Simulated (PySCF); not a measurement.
## Calculated properties of `N#C[C@H]1C[Si@@H](O[SiH3])C1`

Compound: C₄H₉NOSi₂.
Atom-mapped SMILES: `[N:1]#[C:2][C@H:3]1[CH2:4][Si@@H:5]([O:6][SiH3:7])[CH2:8]1` (hydrogens: H9 on C3; H10, H11 on C4; H12 on Si5; H13, H14, H15 on Si7; H16, H17 on C8)

Structural features include: nitrile, Si–H bond, siloxane link and C–Si bond.

From PBE0-D3(BJ)/def2-SVP geometry optimisation, gas phase (PySCF):

- Rotational constants A, B, C: 3.113, 0.671, 0.621 GHz

From wB97X-D/def2-SVPD ground state and vertical TDDFT (core frozen in the response) (PySCF):

- Dipole moment: 3.85 D
- HOMO energy: -10.35 eV
- LUMO energy: 1.41 eV
- HOMO–LUMO gap: 11.76 eV
- Lowest singlet excitation: 7.43 eV (167 nm, f = 0.001)
- Strongest line among the 6 lowest singlet transitions: S5 at 7.76 eV (160 nm, f = 0.034)
- Static isotropic polarisability: 101.6 au
- Electronic spatial extent ⟨r²⟩ about the centre of nuclear charge: 1833 bohr²

Monoisotopic mass (most abundant isotopes): 143.0223 u.

The principal polarisabilities are 88.2, 93.1 and 123.6 au; their mean is the isotropic value. In wavenumbers S1 is 59900 cm⁻¹ (1 eV = 8065.54 cm⁻¹). The polarisability is 15.06 Å³ as a volume (1 au = 0.148185 Å³), or 1.34 au for each of the 76 electrons. With B = h/(8π²I), that is 505.379 GHz u Å² over I, the principal moments of inertia are 162.3, 753.2 and 814.0 u Å² (most abundant isotopes); the inertial defect Ic − Ia − Ib is -101.5 u Å² (zero for a rigid planar frame, negative otherwise).

Shape of the structure used: `[N:1]#[C:2][C@H:3]1[CH2:4][Si@@H:5]([O:6][SiH3:7])[CH2:8]1`: C4–Si5–O6–Si7 41°.

One conformer stands for the species.

Wall-clock times with 17 atoms in the input: TDDFT wB97X-D/def2-SVPD, 94 s; PBE0-D3(BJ)/def2-SVP geometry optimisation, 3.8 min. They ran on one thread (processor not recorded). The times give a sense of scale, and aren't a controlled comparison.
